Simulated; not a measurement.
Computed with an electronic-structure code on PBE0-D4/def2-TZVP structures; ΔE is electronic, products minus reactants. CCSD(T)/CBS adds triple-zeta CCSD(T) − MP2 to the extrapolated MP2 energy (def2 sets, frozen cores). DFT in def2-TZVPP. One conformer a species, not always the lowest.

Consider the ligand exchange at the Si–C bond: `[SiH3]C1C=N1` + `N=C(O)F` → `N=C(F)O[SiH3]` + `C1=NC1`.

`[SiH3]C1C=N1`:

Cartesian coordinates in Å:
```
Si 0.543 0.060 1.160
C 0.212 -0.198 -0.661
C -1.030 0.182 -1.311
N -1.036 -1.037 -1.077
H 1.471 1.210 1.347
H -0.742 0.347 1.849
H 1.171 -1.147 1.760
H 1.076 -0.354 -1.308
H -1.665 0.937 -1.758
```

`N=C(O)F`:

Z-matrix (Å, degrees):
```
C
O 1 1.323
F 1 1.325 2 108.5
N 1 1.249 2 125.5 3 -180.0
H 2 0.965 1 106.6 3 180.0
H 4 1.013 1 112.0 2 -180.0
```

`N=C(F)O[SiH3]`:

Z-matrix (Å, degrees):
```
Si
O 1 1.675
H 1 1.475 2 104.6
H 1 1.483 2 109.3 3 119.9
H 1 1.483 2 109.2 3 -120.0
C 2 1.328 1 124.3 3 179.7
F 6 1.318 2 108.4 1 -179.4
N 6 1.250 2 132.3 1 0.6
H 8 1.014 6 113.3 2 0.0
```

`C1=NC1`:

Cartesian coordinates in Å:
```
C 0.044 -0.035 0.821
N 0.271 1.086 0.328
C -0.055 -0.067 -0.618
H -0.003 -0.507 1.794
H 0.767 -0.445 -1.219
H -1.024 -0.033 -1.106
```

| level | ΔE (kcal/mol) |
| --- | --- |
| BLYP-D4 | -16.8 |
| r2SCANh | -17.0 |
| BHLYP | -19.5 |
| SCS-MP2/def2-TZVPP | -18.4 |

Problem. What does CCSD(T)/CBS give? (Best estimate.)

Solution. The program gave: -17.7 kcal/mol. The listed levels differ from it by 0.9, 0.7, -1.8, -0.7 kcal/mol.

Largest T1 diagnostic among the species: 0.013.

In def2-TZVPP, CCSD(T) changes the Hartree–Fock value by +3.7 kcal/mol (the triples alone add +0.6 kcal/mol) and MP2 changes it by +3.7 kcal/mol. From BLYP to BHLYP (50 % exact exchange), in def2-TZVPP and without D4, ΔE moves by −2.7 kcal/mol.

CCSD(T)/CBS has its own doubt, a few kJ/mol and more with outer-core shells, so smaller differences from it don't rank the levels.

Wall times of runs on species here (6 to 9 atoms): BLYP-D4/def2-TZVPP single point (4 runs), 0.9 to 4.6 s each; PBE0-D4/def2-TZVPP single point (4 runs), 1.1 to 7.5 s each; PBE0-D4/def2-TZVP relaxation (4 runs), 7 to 96 s each; CCSD(T)/def2-TZVPP single point (4 runs), 8.5 s to 3 min each; PBE0-D4/def2-TZVP vibrational analysis (4 runs), 30 s to 3.4 min each. They ran on 2 threads of various Arm Neoverse and Intel Xeon processors. The hosts were shared with other jobs. The program was a development build.
